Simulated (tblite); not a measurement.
Species: C4H3Cl3FO (doublet state).
Numbering: `[O:1]=[C:2][C@@H:3]([CH2:4][F:5])[C:6]([Cl:7])([Cl:8])[Cl:9]` (hydrogens: H10 on C3; H11, H12 on C4)

Computed geometry: GFN2-xTB, gas phase. This method treats the open shell by occupation alone, without spin polarisation.

Task: List the bond lengths, angles and torsions at this level.

Result: 
| bond | length (Å) | order |
| --- | --- | --- |
| O1=C2 | 1.181 | double |
| C2–C3 | 1.487 | single |
| C3–C4 | 1.542 | single |
| C4–F5 | 1.363 | single |
| C3–C6 | 1.541 | single |
| C6–Cl7, C6–Cl8 | 1.774 | single |
| C6–Cl9 | 1.795 | single |
| C3–H10 | 1.097 | single |
| C4–H11 | 1.094 | single |
| C4–H12 | 1.094 | single |

Bonds in one row agree within 0.01 Å and their mean is given. Orders are formal, as drawn. A selection of angles:
| angle | degrees |
| --- | --- |
| O1–C2–C3 | 135.0 |
| C2–C3–C4 | 108.6 |
| C2–C3–C6 | 113.3 |
| C4–C3–C6 | 111.6 |
| C3–C4–F5 | 109.2 |
| C3–C6–Cl7 | 110.1 |
| C3–C6–Cl8 | 110.7 |
| Cl7–C6–Cl8 | 109.2 |
| Cl7–C6–Cl9 | 107.9 |

Dihedral angles: O1–C2–C3–C4 -124° (anticlinal); C2–C3–C4–F5 -68° (synclinal); C2–C3–C6–Cl7 57° (synclinal).

Of the pairs four or more bonds apart, Cl9···H11 is among the closest relative to their van der Waals radii: 2.65 Å, 90 % of the sum of Bondi's values. The 3 C–Cl bonds span 1.773 Å (C6–Cl8, drawn single) to 1.795 Å (C6–Cl9, drawn single), a spread of 0.022 Å. The 3 C–C bonds span 1.487 Å (C2–C3, drawn single) to 1.542 Å (C3–C4, drawn single), a spread of 0.055 Å.

Point group: C1 (no symmetry element, even within 0.4 Å). Its GFN2-xTB frequencies are all real (lowest 44 cm⁻¹).

One conformer stands for the species.

Wall-clock times with 12 atoms in the input: GFN2-xTB geometry optimisation, 0.43 s; GFN2-xTB harmonic vibrations run, 0.45 s. They ran on one thread of Arm Neoverse V2. Each time covers all that its run computed. The hosts were shared with other jobs.
